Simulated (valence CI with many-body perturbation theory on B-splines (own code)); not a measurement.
Ts103+ in brief

Method: valence CI with perturbative core correlation (CI+MBPT): four valence electrons over a frozen Dirac-Fock core [Ne], radial functions for each j: 9 s, 9 p, 8 d, 6 f, 3 g, 1 h, with the one-electron correlation potential Σ1, the two-electron term Σ2, the three-electron term Σ3, Breit, model QED; selected CI, second order for the rest, scaled by the run's own slope (own B-spline code, finite nucleus).

The last digits are not significant, and no measured levels were compared; by estimate large intervals hold to a few tenths of a per cent, small ones and those within an open d or f shell to about a per cent. The start configuration was taken from a lighter ion of the sequence.

Levels are named by their leading jj configuration (3d3/2^4 stands for four electrons in 3d with j = 3/2), which in mixed levels can hold well under half, so a name can repeat and another be missing.

Rates and lifetimes use the calculated energies. Strong lines usually hold to 10 to 20 %, long lifetimes can be off by a factor of two.

(1) What is the ground level?

(2) Name the longest-lived excited levels whose lifetime is computed, and their main decay.

(3) Where does the other parity begin?

(4) What is the ionisation energy?

(5) What are the static dipole polarisabilities of the lowest levels?

Results:

(1) (3s^2 3p1/2^2) J=0, composition 67 % 3s2 3p2 3P + 33 % 3s2 3p2 1S.

(2) (3s^2 3p1/2 3d3/2) J=2 at 4259.6 eV lives 31.6 ps, mostly by E1 to (3s^2 3p1/2 3p3/2) J=2; (3s^2 3p1/2 3p3/2) J=2 at 3879.0 eV lives 19.1 ps, mostly by E2 to (3s^2 3p1/2^2) J=0; (3s 3p1/2^2 3p3/2) J=2 at 4197.0 eV lives 13.6 ps, mostly by E1 to (3s^2 3p1/2 3p3/2) J=1.

(3) At (3s 3p1/2^2 3p3/2) J=2, 4197.0 eV.

(4) 21952 eV.

(5) (3s^2 3p1/2^2) J=0 0.000101 bohr³, of which the core gives 5.07e-06.

Cost: the calculation behind this took 26 s of wall time on one thread of Arm Neoverse V2. The host was shared with other jobs.
